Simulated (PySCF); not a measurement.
Work out the structure from these simulated measurements.

Elements present: C, Cl, Ga, H and N. Monoisotopic mass: 214.8587 u.

- 13C NMR: chemical shifts (computed TMS as zero) by class: 140.0 (1 C), 26.1 (1 C) ppm [GIAO B3LYP/pcSseg-1 (pcSseg-2 on Ga)]
- UV, strongest line: among the 15 lowest singlet transitions: S8 at 6.83 eV (182 nm, f = 0.070) [TDDFT CAM-B3LYP/def2-SVPD]
- Rotational structure: rotational constants A, B, C: 1.066, 0.676, 0.673 GHz [PBE0-D3(BJ)/def2-SVP]
- UV, first state: lowest singlet excitation: 6.55 eV (189 nm, f = 0.016 summed over 2 states within 0.01 eV) [TDDFT CAM-B3LYP/def2-SVPD]
- 1H NMR: chemical shifts (computed TMS as zero) by class: 3.41 (3 H) ppm [GIAO B3LYP/pcSseg-1 (pcSseg-2 on Ga)]
- XPS: Cl2p3/2 205.1 (×3), C1s 293.9, C1s 294.6, N1s 408.3, Cl1s 2827.6 (×3) eV [ΔSCF SCAN, pcX-2 on the ionised atom, pcseg-1 elsewhere, spin-free X2C, 2p3/2 from a spin–orbit splitting computed afterwards within the 2p shell]
- Polarisability: 99.6 au [CAM-B3LYP/def2-SVPD]

The electronic properties come from PySCF, for the isolated species, density fitting. Levels stand in brackets. Geometry: PBE0-D3(BJ)/def2-SVP; no solvent, vibrations or thermal averaging. The calculation (core ionisation apart) is non-relativistic and has no spin–orbit coupling, an omission that weighs most on gallium. Each NMR value is the plain mean over a class of atoms that symmetry, rotation or inversion makes alike.

Question: Which formula fits the mass and the elements?

Answer: C2H3Cl3GaN (calculated 214.8587). No other formula that holds each of these elements comes within 0.0003 u with a fitting electron parity and a possible valence count.

Question: What is the compound? Reason from the data.

Answer: 2 carbons fall into 2 classes; from least to most shielded: carbon bonded to Ga and N (140.0 ppm), carbon bonded to N and 3 H (26.1 ppm). All hydrogens form one class (3.41 ppm): hydrogen on carbon. The core levels belong to: Cl2p3/2 205.1 eV, chlorine bonded to Ga; C1s 293.9 eV, carbon bonded to Ga and N; C1s 294.6 eV, carbon bonded to N and 3 H; N1s 408.3 eV, nitrogen bonded to 2 C; Cl1s 2827.6 eV, chlorine bonded to Ga. One atom of each topological class was ionised and stands for its class. No core level of Ga was computed. The hole state at 293.9 eV has ⟨S²⟩ = 0.85 against 0.75, so that value is less sure. By its constants the optimised geometry is a nearly prolate symmetric top. Structure: Ga(CNMe)Cl3, `C[N+]#[C-]->[Ga]([Cl])([Cl])[Cl]`. Computed isomers that give other values at the same levels: `CC#[N]->[Ga]([Cl])([Cl])[Cl]` (13C chemical shifts (computed TMS as zero) by class: 119.0 (1 C), 0.2 (1 C) ppm). The assignments are read from this structure; whether some other isomer fits the data as well wasn't checked. NMR values of atoms bound to Ga lack the spin–orbit term that these neighbours bring.

Timing: 5 timed runs behind this (inputs of 10 atoms) took 29 s to 5.9 min of wall time each (median 2.2 min), on one thread of Arm Neoverse V1 or Intel Xeon at 2.5 GHz. Among them: B3LYP/pcSseg-1 Ga:pcSseg-2 NMR shielding (2 runs), 29 s to 1.8 min each; TDDFT CAM-B3LYP/def2-SVPD, 3 min; PBE0-D3(BJ)/def2-SVP geometry optimisation, 5.9 min. Each time covers all that its run computed. The hosts were shared with other jobs, which can slow a run.
